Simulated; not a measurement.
`C[Si](F)(Cl)Br`. The species carries charge 0 and has multiplicity 1.

Cartesian coordinates in Å:
```
C 0.513 -0.417 0.805
Si -0.411 0.232 -0.644
F -0.582 -0.906 -1.737
Cl -2.279 0.844 -0.121
Br 0.655 1.901 -1.605
H -0.032 -1.253 1.250
H 1.501 -0.763 0.494
H 0.635 0.363 1.558
```

Q: List the harmonic frequencies (cm⁻¹, unscaled) at PBE0-D4/def2-TZVP. (Estimate.)

A: the program gave: 141, 155, 166, 215, 236, 274, 417, 561, 749, 800, 810, 929, 1285, 1439, 1441, 3060, 3150, 3157.

Q: Is this a minimum?

A: Yes, all 18 modes are real.

Q: Give the ideal-gas thermochemistry at 298.15 K and 1 bar (rigid rotor, harmonic oscillator; point group C1, symmetry number 1).

A: Zero-point energy 113.6 kJ/mol; H(298) − E = 134.5 kJ/mol; entropy 359.4 J/(mol·K), of which translation 173.4, rotation 120.9, vibration 65.1; G(298) − E = 27.3 kJ/mol.

Q: And at 400, 500, 600, 800 and 1000 K?

A: 
| T (K) | H − E (kJ/mol) | S (J/mol/K) | G − E (kJ/mol) |
| --- | --- | --- | --- |
| 400 | 145.6 | 391.3 | -10.9 |
| 500 | 157.6 | 418.1 | -51.4 |
| 600 | 170.5 | 441.6 | -94.4 |
| 800 | 198.3 | 481.4 | -186.9 |
| 1000 | 227.9 | 514.5 | -286.6 |

Wall times of runs on this molecule (8 atoms): PBE0-D4/def2-TZVP relaxation, 30 s; PBE0-D4/def2-TZVP vibrational analysis, 2.5 min. They ran on 4 threads (processor not recorded). The program was a development build.
